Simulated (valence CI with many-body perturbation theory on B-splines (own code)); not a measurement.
## E1 line list for Cm91+

Level of theory: configuration interaction combined with many-body perturbation theory (CI+MBPT): three valence electrons over a frozen Dirac-Fock core [He], a basis of 11 s, 11 p, 10 d, 8 f, 5 g, 2 h functions for each j, with the one-electron correlation potential Σ1 (screened to all orders), the two-electron term Σ2, the three-electron term Σ3, Breit, model QED; selected single and double excitations, second order for the rest, scaled by the run's own slope (own B-spline code, finite nucleus).

No measured spectrum was set against this ion. As an estimate, large intervals hold to a few tenths of a per cent, small ones and those within an open d or f shell to about a per cent.

Lines 1 to 50 of 558 in falling wavelength, among levels below 255180 × 10³ cm⁻¹, chosen from the strongest by gf and those to the six lowest levels. Wavelengths and rates use the calculated energies. Electric multipoles are in the length gauge, E1 and E2 with the static RPA response of the core. Weak lines are less certain than strong ones. Lines between different terms over intervals too small for the method are left out, as are lines whose strength nearly cancels. The highest levels of a list are the least certain.

Levels are named by their leading jj configuration (3d3/2^4 stands for four electrons in 3d with j = 3/2), which in mixed levels can hold well under half, so a name can repeat and another be missing. Letters in brackets count levels of one name in rising energy.

| λ vac (nm) | Upper | Lower | A (s⁻¹) | S (a.u.) with core polarisation | S without |
| --- | --- | --- | --- | --- | --- |
| 33.62 | (2p1/2^2 5g7/2) J=7/2 | (2p1/2^2 5f5/2) J=5/2 | 1.35e+09 | 2.02e-01 | 2.02e-01 |
| 33.52 | (2s 2p1/2 5g7/2) J=7/2 [a] | (2s 2p1/2 5f5/2) J=5/2 [a] | 1.36e+09 | 2.02e-01 | 2.02e-01 |
| 33.41 | (2s^2 5g7/2) J=7/2 | (2s^2 5f5/2) J=5/2 | 1.37e+09 | 2.02e-01 | 2.02e-01 |
| 33.10 | (2s 2p1/2 5g7/2) J=9/2 | (2s 2p1/2 5f5/2) J=7/2 | 1.40e+09 | 2.51e-01 | 2.51e-01 |
| 30.63 | (2p1/2^2 5f7/2) J=7/2 | (2p1/2^2 5d5/2) J=5/2 | 3.15e+09 | 3.58e-01 | 3.58e-01 |
| 29.75 | (2s 2p1/2 5f7/2) J=5/2 | (2s 2p1/2 5d5/2) J=3/2 | 3.06e+09 | 2.39e-01 | 2.39e-01 |
| 29.67 | (2s 2p1/2 5f7/2) J=7/2 [b] | (2s 2p1/2 5d5/2) J=5/2 [b] | 3.18e+09 | 3.28e-01 | 3.28e-01 |
| 29.46 | (2s 2p1/2 5f7/2) J=7/2 [a] | (2s 2p1/2 5d5/2) J=5/2 [a] | 3.49e+09 | 3.53e-01 | 3.53e-01 |
| 29.25 | (2s 2p1/2 5f7/2) J=9/2 | (2s 2p1/2 5d5/2) J=7/2 | 3.62e+09 | 4.47e-01 | 4.47e-01 |
| 28.31 | (2s^2 5f7/2) J=7/2 | (2s^2 5d5/2) J=5/2 | 3.99e+09 | 3.57e-01 | 3.57e-01 |
| 15.87 | (2p1/2^2 4f7/2) J=7/2 | (2p1/2^2 4d5/2) J=5/2 | 6.34e+09 | 1.00e-01 | 1.00e-01 |
| 15.30 | (2s 2p1/2 4f7/2) J=7/2 [b] | (2s 2p1/2 4d5/2) J=5/2 [b] | 6.44e+09 | 9.10e-02 | 9.10e-02 |
| 14.93 | (2s 2p1/2 4f7/2) J=7/2 [a] | (2s 2p1/2 4d5/2) J=5/2 [a] | 7.51e+09 | 9.87e-02 | 9.87e-02 |
| 14.79 | (2s 2p1/2 5f5/2) J=3/2 | (2s 2p1/2 5d3/2) J=1/2 | 1.94e+10 | 1.24e-01 | 1.24e-01 |
| 14.72 | (2s 2p1/2 5f5/2) J=5/2 [b] | (2s 2p1/2 5d3/2) J=3/2 [b] | 2.19e+10 | 2.07e-01 | 2.07e-01 |
| 14.66 | (2s^2 5f5/2) J=5/2 | (2s^2 5d3/2) J=3/2 | 2.35e+10 | 2.19e-01 | 2.19e-01 |
| 14.65 | (2s 2p1/2 4f7/2) J=9/2 | (2s 2p1/2 4d5/2) J=7/2 | 8.01e+09 | 1.24e-01 | 1.24e-01 |
| 14.62 | (2p1/2^2 5f5/2) J=5/2 | (2p1/2^2 5d3/2) J=3/2 | 2.69e+10 | 2.49e-01 | 2.49e-01 |
| 14.48 | (2s 2p1/2 5f5/2) J=5/2 [a] | (2s 2p1/2 5d3/2) J=3/2 [a] | 2.75e+10 | 2.47e-01 | 2.47e-01 |
| 14.36 | (2s 2p1/2 5f5/2) J=7/2 | (2s 2p1/2 5d3/2) J=5/2 | 2.79e+10 | 3.26e-01 | 3.26e-01 |
| 14.20 | (2s^2 4f7/2) J=7/2 | (2s^2 4d5/2) J=5/2 | 8.75e+09 | 9.90e-02 | 9.90e-02 |
| 13.60 | (2s^2 5d5/2) J=5/2 | (2s^2 5p3/2) J=3/2 | 3.92e+10 | 2.92e-01 | 2.92e-01 |
| 13.57 | (2p1/2^2 5d5/2) J=5/2 | (2p1/2^2 5p3/2) J=3/2 | 4.36e+10 | 3.23e-01 | 3.23e-01 |
| 13.56 | (2s 2p1/2 5d5/2) J=7/2 | (2s 2p1/2 5p3/2) J=5/2 | 4.35e+10 | 4.28e-01 | 4.28e-01 |
| 13.46 | (2s 2p1/2 5d5/2) J=5/2 [a] | (2s 2p1/2 5p3/2) J=3/2 [a] | 4.44e+10 | 3.21e-01 | 3.21e-01 |
| 13.43 | (2s 2p1/2 5d5/2) J=5/2 [b] | (2s 2p1/2 5p3/2) J=3/2 [b] | 3.79e+10 | 2.72e-01 | 2.72e-01 |
| 13.25 | (2s 2p1/2 5d5/2) J=3/2 | (2s 2p1/2 5p3/2) J=1/2 | 3.50e+10 | 1.61e-01 | 1.61e-01 |
| 7.622 | (2s 2p1/2 4f5/2) J=5/2 [b] | (2s 2p1/2 4d3/2) J=3/2 [b] | 4.35e+10 | 5.70e-02 | 5.70e-02 |
| 7.599 | (2p1/2^2 4f5/2) J=5/2 | (2p1/2^2 4d3/2) J=3/2 | 5.37e+10 | 6.98e-02 | 6.98e-02 |
| 7.435 | (2s 2p1/2 4f5/2) J=5/2 [a] | (2s 2p1/2 4d3/2) J=3/2 [a] | 5.60e+10 | 6.82e-02 | 6.82e-02 |
| 7.377 | (2s^2 4f5/2) J=5/2 | (2s^2 4d3/2) J=3/2 | 5.78e+10 | 6.87e-02 | 6.87e-02 |
| 7.347 | (2s 2p1/2 4f5/2) J=7/2 | (2s 2p1/2 4d3/2) J=5/2 | 5.90e+10 | 9.25e-02 | 9.25e-02 |
| 7.087 | (2s 2p1/2 4d5/2) J=7/2 | (2s 2p1/2 4p3/2) J=5/2 | 7.34e+10 | 1.03e-01 | 1.03e-01 |
| 6.927 | (2p1/2^2 4d5/2) J=5/2 | (2p1/2^2 4p3/2) J=3/2 | 1.20e+11 | 1.18e-01 | 1.18e-01 |
| 6.812 | (2s 2p1/2 4d5/2) J=5/2 [a] | (2s 2p1/2 4p3/2) J=3/2 [a] | 1.20e+11 | 1.12e-01 | 1.12e-01 |
| 6.773 | (2s 2p1/2 4d5/2) J=5/2 [b] | (2s 2p1/2 4p3/2) J=3/2 [b] | 8.79e+10 | 8.09e-02 | 8.09e-02 |
| 6.715 | (2s 2p1/2 4d5/2) J=3/2 | (2s 2p1/2 4p3/2) J=1/2 | 9.13e+10 | 5.45e-02 | 5.45e-02 |
| 6.691 | (2s^2 4d5/2) J=5/2 | (2s^2 4p3/2) J=3/2 | 1.18e+11 | 1.04e-01 | 1.04e-01 |
| 6.585 | (2s 2p1/2 4d5/2) J=7/2 | (2p1/2 2p3/2 3d5/2) J=5/2 [a] | 4.03e+10 | 4.54e-02 | 4.54e-02 |
| 3.895 | (2s 2p1/2 5d3/2) J=5/2 | (2s^2 5d3/2) J=3/2 | 2.58e+11 | 4.51e-02 | 4.51e-02 |
| 3.860 | (2s 2p1/2 5p3/2) J=5/2 | (2s^2 5p3/2) J=3/2 | 2.23e+11 | 3.79e-02 | 3.79e-02 |
| 3.853 | (2s 2p1/2 5d3/2) J=3/2 [b] | (2s 2p1/2 5p1/2) J=1/2 [b] | 8.30e+11 | 9.38e-02 | 9.38e-02 |
| 3.843 | (2s 2p1/2 5d3/2) J=1/2 | (2s 2p1/2 5p1/2) J=1/2 [b] | 1.31e+12 | 7.32e-02 | 7.32e-02 |
| 3.808 | (2p1/2^2 5d3/2) J=3/2 | (2p1/2^2 5p1/2) J=1/2 | 1.56e+12 | 1.70e-01 | 1.70e-01 |
| 3.798 | (2s 2p1/2 5d3/2) J=3/2 [a] | (2s 2p1/2 5p1/2) J=1/2 [a] | 1.55e+12 | 1.68e-01 | 1.68e-01 |
| 3.784 | (2s^2 5d3/2) J=3/2 | (2s^2 5p1/2) J=1/2 | 1.48e+12 | 1.58e-01 | 1.58e-01 |
| 3.776 | (2s 2p1/2 5d3/2) J=5/2 | (2s 2p1/2 5p1/2) J=3/2 | 1.31e+12 | 2.09e-01 | 2.09e-01 |
| 3.743 | (2s 2p1/2 5d3/2) J=3/2 [b] | (2s 2p1/2 5p1/2) J=3/2 | 7.01e+11 | 7.26e-02 | 7.26e-02 |
| 3.719 | (2s 2p1/2 5p3/2) J=1/2 | (2s 2p1/2 5s) J=1/2 [b] | 1.54e+12 | 7.81e-02 | 7.81e-02 |
| 3.713 | (2s 2p1/2 5p3/2) J=3/2 [b] | (2s 2p1/2 5s) J=1/2 [b] | 9.99e+11 | 1.01e-01 | 1.01e-01 |

Timing: the run behind this took 73 s of wall time on one thread of Arm Neoverse V2. The host was shared with other jobs.
